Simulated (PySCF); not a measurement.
Compound: C6H9FO2.
Atom-mapped SMILES: `[F:1][C@@:2]1([CH:3]2[CH2:4][CH2:5]2)[CH2:6][O:7][CH2:8][O:9]1` (hydrogens: H10 on C3; H11, H12 on C4; H13, H14 on C5; H15, H16 on C6; H17, H18 on C8)

Cartesian coordinates in Å at the PBE0-D3(BJ)/def2-SVP level; atoms count from 1:
```
atom  x, y, z in Å
F1    -0.067   -0.268   -1.542
C2     0.286    0.093   -0.248
C3    -0.929    0.006    0.626
C4    -1.927   -1.092    0.406
C5    -2.279    0.325    0.067
C6     1.495   -0.769    0.165
O7     2.579    0.125    0.187
C8     2.166    1.258   -0.508
O9     0.789    1.377   -0.260
H10   -0.718    0.311    1.655
H11   -2.381   -1.555    1.285
H12   -1.744   -1.772   -0.430
H13   -2.329    0.593   -0.990
H14   -2.978    0.861    0.713
H15    1.632   -1.575   -0.577
H16    1.368   -1.213    1.163
H17    2.348    1.156   -1.598
H18    2.681    2.147   -0.117
```

All values: PBE0/pcSseg-1 (PySCF, non-relativistic), on one gas-phase PBE0-D3(BJ)/def2-SVP geometry that isn't relaxed in the solvent. The solvent is an IEF-PCM continuum (cavity from Bondi-type radii × 1.2). Only the electrostatic response of the medium enters.

| run | E − E(gas) (kcal/mol) | HOMO (eV) | HOMO–LUMO gap (eV) | dipole (D) |
| --- | --- | --- | --- | --- |
| gas | 0.00 | -7.77 | 9.12 | 1.12 |
| P | -3.86 | -7.75 | 9.30 | 1.36 |
| Q | -4.61 | -7.75 | 9.34 | 1.42 |

The runs were made in chloroform and dichloromethane. Which run belongs to which solvent?

P = chloroform, Q = dichloromethane. The dielectric constants are 4.711 (chloroform), 8.93 (dichloromethane), and the energy falls further as ε rises. In this model the ground state sees the solvent through ε alone.

How constant is the ratio of the lowering to (ε − 1)/(2ε + 1)?

```tsv
solvent	(ε − 1)/(2ε + 1)	E − E(gas) (kcal/mol)	ratio (kcal/mol)	polarisation term (kcal/mol)
chloroform	0.356	-3.86	-10.8	-4.14
dichloromethane	0.420	-4.61	-11.0	-5.02
```

The ratio changes by +1.3 % in size from chloroform to dichloromethane. The polarisation term is half the interaction of the solute with the induced surface charges.

Cost: 3 timed runs behind this (PBE0/pcSseg-1 NMR shielding; inputs of 18 atoms) needed 57 to 71 s of wall time each, on one thread of Arm Neoverse N1. The hosts were shared with other jobs, which can slow a run.
